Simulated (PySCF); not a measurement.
Match the calculated data to a structure.

All candidates are CH12OSi4.

- Triplet: lowest triplet excitation (Tamm–Dancoff): 5.65 eV [TDA wB97X-D/def2-SVPD]
- UV, first state: lowest singlet excitation: 6.29 eV (197 nm, f = 0.017) [TDDFT wB97X-D/def2-SVPD]
- 13C NMR: chemical shifts (computed TMS as zero) by class: -5.6 (1 C) ppm [GIAO PBE0/pcSseg-1]
- Rotational structure: rotational constants A, B, C: 1.670, 0.937, 0.721 GHz [GFN2-xTB]
- NMR, other nuclei: isotropic shieldings of nuclei other than C and H, by class: 326 (1 O), 371 (1 Si), 379 (1 Si), 425 (1 Si), 469 (1 Si) ppm [GIAO PBE0/pcSseg-1]
- Polarisability: 120.7 au [wB97X-D/def2-SVPD]
- 1H NMR: chemical shifts (computed TMS as zero) by class: 5.68 (2 H), 5.20 (2 H), 4.10 (3 H), 3.45 (3 H), -0.09 (2 H) ppm [GIAO PBE0/pcSseg-1]

Electronic properties: PySCF, gas phase, density fitting. Levels stand in brackets. Geometry: GFN2-xTB, one conformer, isolated molecule. GFN2-xTB frequencies show an imaginary mode (35i cm⁻¹), so this geometry is no minimum at that level. NMR classes are plain means over equivalent atoms (diastereotopic ones count apart unless rotation or inversion swaps them), as if these changed places fast.

Task: Which candidate is it?
A. `CO[Si@@H]([SiH3])[SiH2][SiH3]`
B. `[SiH3]O[SiH2]C([SiH3])[SiH3]`
C. `[SiH3]C[SiH2]O[SiH2][SiH3]`
D. `C[Si@@H]([SiH3])[SiH2]O[SiH3]`
E. `CO[SiH2][SiH2][SiH2][SiH3]`

Result: C. It is `[SiH3]C[SiH2]O[SiH2][SiH3]`. Numbering: `[SiH3:1][CH2:2][SiH2:3][O:4][SiH2:5][SiH3:6]`. Its formula, CH12OSi4, gives 0 degrees of unsaturation, so no ring and no π bond. The one carbon: sp3 carbon bound to silicon [C2] (-5.6 ppm). Hydrogen classes from least to most shielded: 2 H on an oxygen-bound silicon, Si5 (5.68 ppm), 2 H on an oxygen-bound silicon, Si3 (5.20 ppm), 3 H on an SiH3 silicon, Si1 (4.10 ppm), 3 H on an SiH3 silicon, Si6 (3.45 ppm), 2 H on an sp3 carbon bound to silicon, C2 (-0.09 ppm, a mean of values up to 0.8 ppm apart in this geometry). The other shieldings belong to: 326 ppm, siloxane oxygen [O4]; 371 ppm, oxygen-bound silicon [Si3]; 379 ppm, oxygen-bound silicon [Si5]; 425 ppm, SiH3 silicon [Si1]; 469 ppm, SiH3 silicon [Si6]. The optimised geometry has point group C1 and is an asymmetric top.

The others, at the same levels:
- `CO[Si@@H]([SiH3])[SiH2][SiH3]` fails: its computed 13C shifts are 55.5 (1 C) ppm, 1H shifts are 5.82 (1 H), 3.60 (3 H), 3.58 (3 H), 3.48 (3 H), 3.44 (1 H), 3.25 (1 H) ppm and lowest singlet excitation is 5.51 eV (225 nm, f = 0.093) (against 6.29 eV).
- `C[Si@@H]([SiH3])[SiH2]O[SiH3]` fails: its computed 13C shifts are -10.5 (1 C) ppm, 1H shifts are 5.78 (1 H), 5.63 (1 H), 5.06 (3 H), 4.21 (1 H), 3.65 (3 H), 0.06 (3 H) ppm and rotational constant A is 1.859 GHz (against 1.670 GHz).
- `CO[SiH2][SiH2][SiH2][SiH3]` fails: its computed 13C shifts are 56.1 (1 C) ppm, 1H shifts are 5.24 (2 H), 3.64 (3 H), 3.52 (2 H), 3.49 (3 H), 3.48 (2 H) ppm and static isotropic polarisability is 131.5 au (against 120.7 au).
- `[SiH3]O[SiH2]C([SiH3])[SiH3]` fails: its computed 13C shifts are -11.3 (1 C) ppm, 1H shifts are 5.29 (2 H), 5.16 (3 H), 4.22 (6 H), -1.17 (1 H) ppm and lowest singlet excitation is 7.29 eV (170 nm, f = 0.016) (against 6.29 eV).

Each candidate is one conformer, not necessarily the lowest. The conformers computed, where there is a choice (atom-mapped SMILES and torsion angles):
- `[SiH3:1][CH2:2][SiH2:3][O:4][SiH2:5][SiH3:6]`: Si1–C2–Si3–O4 61°, C2–Si3–O4–Si5 -4°, Si3–O4–Si5–Si6 41°
- `[CH3:1][O:2][Si@@H:3]([SiH3:4])[SiH2:5][SiH3:6]`: C1–O2–Si3–Si4 55°, O2–Si3–Si5–Si6 24°
- `[CH3:1][Si@@H:2]([SiH3:3])[SiH2:4][O:5][SiH3:6]`: C1–Si2–Si4–O5 -174°, Si2–Si4–O5–Si6 35°
- `[CH3:1][O:2][SiH2:3][SiH2:4][SiH2:5][SiH3:6]`: C1–O2–Si3–Si4 180°, O2–Si3–Si4–Si5 2°, Si3–Si4–Si5–Si6 -41°
- `[SiH3:1][O:2][SiH2:3][CH:4]([SiH3:5])[SiH3:6]`: Si1–O2–Si3–C4 35°, O2–Si3–C4–Si5 -63°

Time and hardware: 10 timed runs behind this (inputs of 18 atoms) took 38 s to 1.8 min of wall time each (median 68 s), on one thread of various Arm Neoverse and Intel Xeon processors. Of these: PBE0/pcSseg-1 NMR shielding (5 runs), 38 to 68 s each; TDDFT wB97X-D/def2-SVPD (4 runs), 67 s to 1.7 min each. This isn't a like-for-like benchmark. The hosts were shared with other jobs, which can slow a run.
